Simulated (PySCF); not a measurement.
**Working out the ionisation energy of At**

At [Xe] 4f14 5d10 6s2 6p5 (2P) → At⁺ [Xe] 4f14 5d10 6s2 6p4 (3P). Computed with PySCF 2.14 in ANO-RCC-VTZP (8s7p5d3f2g, 93 functions), with the spin-free X2C one-electron Hamiltonian (Gaussian nucleus). Frozen: [Xe] 4f14 5d10. Energies in hartree (1 hartree = 27.21139 eV):

```json
{"part": "UHF", "At (lower)": "-22866.180069", "At⁺ (upper)": "-22865.849284"}
{"part": "CCSD correlation", "At (lower)": "-0.122868", "At⁺ (upper)": "-0.093429"}
{"part": "(T)", "At (lower)": "-0.003700", "At⁺ (upper)": "-0.002442"}
```

What does Hartree-Fock give?

(-22865.849284) − (-22866.180069) = 0.330785 hartree = 9.001 eV.

What do CCSD and CCSD(T) give?

The CCSD correlation energies differ by 0.029439 hartree = 0.801 eV and the triples by 0.001258 hartree = 0.034 eV, so CCSD gives 9.802 eV and CCSD(T) 9.836 eV.

Reference: 9.318 eV (measured; NIST Atomic Spectra Database, ionization energies), between the lowest levels; spin-orbit coupling is absent from the calculation.

What remains against the reference includes basis incompleteness, the frozen core and higher excitations.
